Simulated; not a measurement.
## Worked example: C3H9B + BH(CH3)(NH2) → C3H10BN + BH2(CH3)

Gas-phase species: C3H9B `BC(C)C`, singlet; BH(CH3)(NH2), singlet; C3H10BN `CC(C)BN`, singlet; BH2(CH3), singlet. The partners trade H for NH2; both sit on B, so the bond types are kept.

Shapes, held fixed at every level: PBE0-D4/def2-TZVP. Flexible molecules stand in one conformer, not always the lowest. Programs: an electronic-structure code. The zero-point and thermal change to 298 K, harmonic and unscaled (PBE0-D4/def2-TZVP), is +0.8 kJ/mol.

At CCSD(T)/CBS estimate; 1 Eh = 2625.50 kJ/mol:

| species | energy (Eh) |
| --- | --- |
| C3H9B | -144.349431 |
| BH(CH3)(NH2) | -121.212672 |
| C3H10BN | -199.729546 |
| BH2(CH3) | -65.832552 |

Task: Work out ΔH(298 K) of the reaction at this level.

Result: 
1. Products less reactants: (-199.729546) + (-65.832552) − [(-144.349431) + (-121.212672)] = 0.000005 Eh = 0.0 kJ/mol.
2. With the thermal change: 0.0 + (+0.8) = +0.8 kJ/mol.

Other levels give -0.1 (CCSD(T)/def2-SVP) to +2.1 kJ/mol (PBE0-D4/def2-TZVPP). No measured value is set beside it here. The CBS estimate extrapolates MP2 from def2-TZVPP and def2-QZVPP and adds CCSD(T) − MP2 in the triple-zeta set, cores frozen. The levels disagree on the sign, so it isn't settled. That is about zero within the method's error.

Run times: 24 timed runs behind this (inputs of 7 to 15 atoms) needed 0.81 s to 14 min of wall time each (median 9 s), on 2 to 4 threads of Arm Neoverse V1 (where recorded), plus one NVIDIA H100 GPU for one of the runs. Some hosts and some GPUs were shared with other jobs. The program was a development build.
